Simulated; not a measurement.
Reactions of `FB[SiH2]Cl`.

Isolated molecules relaxed with PBE0-D4/def2-TZVP; ΔE leaves out vibrations. CBS: MP2 limit from def2 TZ/QZ plus the TZ coupled-cluster correction, frozen cores. This one scheme is used for every species. DFT in def2-TZVPP. For Br, Ga outer-core shells are correlated without core-valence functions, which leaves a few kJ/mol of doubt a bond. Scalar relativity is left out up to krypton. One conformer a species, not always the lowest.

```json
{"reaction": "`FB[SiH2]Cl` + `BF` → `FBBF` + `[SiH3]Cl`", "PBE-D4 (kcal/mol)": "2.9", "ωB97M-V (kcal/mol)": "1.9", "CCSD(T)/CBS(def2) (kcal/mol)": "2.1"}
{"reaction": "`FB[SiH2]Cl` + `[SiH3]N[SiH2]Cl` → `[SiH3]N([SiH2]Cl)[SiH2]Cl` + `BF`", "PBE-D4 (kcal/mol)": "-17.4", "ωB97M-V (kcal/mol)": "-22.3", "CCSD(T)/CBS(def2) (kcal/mol)": "-22.3"}
{"reaction": "`FB[SiH2]Cl` + `NC[SiH3]` → `[SiH3]CN[SiH2]Cl` + `BF`", "PBE-D4 (kcal/mol)": "-19.4", "ωB97M-V (kcal/mol)": "-23.5", "CCSD(T)/CBS(def2) (kcal/mol)": "-23.3"}
{"reaction": "`FB[SiH2]Cl` + `F[CH2][GaH][SH]` → `F[CH2][GaH][SiH2]Cl` + `FBS`", "PBE-D4 (kcal/mol)": "-5.4", "ωB97M-V (kcal/mol)": "-4.4", "CCSD(T)/CBS(def2) (kcal/mol)": "-3.7"}
{"reaction": "`FB[SiH2]Cl` + HBr → `FBBr` + `[SiH3]Cl`", "PBE-D4 (kcal/mol)": "-25.7", "ωB97M-V (kcal/mol)": "-27.8", "CCSD(T)/CBS(def2) (kcal/mol)": "-27.8"}
{"reaction": "`FB[SiH2]Cl` + CH₃NH₂ → `CNBF` + `[SiH3]Cl`", "PBE-D4 (kcal/mol)": "-39.6", "ωB97M-V (kcal/mol)": "-42.5", "CCSD(T)/CBS(def2) (kcal/mol)": "-41.4"}
```

Largest T1 diagnostic: 0.014, for `FBBF`.

Wall-clock times of runs on species here (2 to 13 atoms): PBE-D4/def2-TZVPP single point (15 runs), 0.4 to 7 s each on 2 to 4 threads, plus one NVIDIA H100 GPU for one of the runs; PBE0-D4/def2-TZVP vibrational analysis (12 runs), 2.1 s to 4.7 min each on 2 to 4 threads. They ran on various AMD EPYC and Arm Neoverse processors (where recorded). Some hosts and some GPUs were shared, so the times are rough. The program was a development build.
